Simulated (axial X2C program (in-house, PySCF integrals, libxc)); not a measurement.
Curves of SPaS from open-shell CI on f(δφ)0 s1 f(π)0

Computed with an axial X2C code built on PySCF integrals: two-component X2C with atomic mean-field Coulomb and Gaunt terms, basis S dyall-v3z, Pa dyall-v3z (cores contracted in-house). Orbitals come from Hartree–Fock averaged over the configuration Pa f(δφ)0 s1 f(π)0; CI then distributes these electrons over the f(δφ), s, f(π) shells of Pa.

Scan along the symmetric stretch (R is each bond); masses S 31.972 u, Pa 231.036 u, S 31.972 u. Energies in cm⁻¹ from the lowest point; levels are followed by energy order within each Ω. Lowest level at 2.336 Å: 100% s1.

```json
{"R (Å)": "2.172", "(1)Ω=1/2": "7050", "(1)Ω=5/2": "31501", "(1)Ω=7/2": "35251", "(2)Ω=5/2": "34212"}
{"R (Å)": "2.254", "(1)Ω=1/2": "1601", "(1)Ω=5/2": "20963", "(1)Ω=7/2": "24649", "(2)Ω=5/2": "24664"}
{"R (Å)": "2.336", "(1)Ω=1/2": "0", "(1)Ω=5/2": "14522", "(1)Ω=7/2": "18262", "(2)Ω=5/2": "19152"}
{"R (Å)": "2.429", "(1)Ω=1/2": "1783", "(1)Ω=5/2": "11419", "(1)Ω=7/2": "15246", "(2)Ω=5/2": "16875"}
{"R (Å)": "2.523", "(1)Ω=1/2": "6499", "(1)Ω=5/2": "11945", "(1)Ω=7/2": "15861", "(2)Ω=5/2": "18017"}
{"R (Å)": "2.628", "(1)Ω=1/2": "14211", "(1)Ω=5/2": "15901", "(1)Ω=7/2": "19915", "(2)Ω=5/2": "22471"}
{"R (Å)": "2.756", "(1)Ω=1/2": "25778", "(1)Ω=5/2": "24573", "(1)Ω=7/2": "28727", "(2)Ω=5/2": "31624"}
```

Fit the curves (1)Ω=1/2, (1)Ω=5/2, (1)Ω=7/2, (2)Ω=5/2 near their minima.

From the open-shell CI curves, Te from the lowest:

| level | Te (cm⁻¹) | Re (Å) | ωe (cm⁻¹) |
| --- | --- | --- | --- |
| (1)Ω=1/2 | 0 | 2.335 | 485.0 |
| (1)Ω=5/2 | 11232 | 2.460 | 448.0 |
| (1)Ω=7/2 | 15089 | 2.458 | 449.0 |
| (2)Ω=5/2 | 16852 | 2.442 | 444.4 |

Without dynamic correlation distances can be off by several hundredths of an Å (long for ionic bonds, short for multiple bonds) and the wavenumbers are rough.

There is no dynamic correlation: spin–orbit spacings and, for f shells, spacings inside one term are the most reliable numbers, splittings between terms come out too wide, and energies between configurations are not reliable, so the lowest level need not be the ground state of the molecule. At most 6 roots were kept for each Ω > 0 (twice that for Ω = 0) within 3.5 eV of the lowest, so higher up levels can be missing between those listed; levels with Ω > 0 are doubly degenerate and listed once, Ω = 0 levels singly. States that fill the shells left empty in the average are placed too high. The molecule was held linear; bending was not examined.

Time and hardware: 8 timed runs behind this (inputs of 3 atoms) took 8.9 s to 3.1 min of wall time each (median 13 s), on one thread of Intel Xeon Platinum 8375C (Ice Lake). The hosts were shared with other jobs.
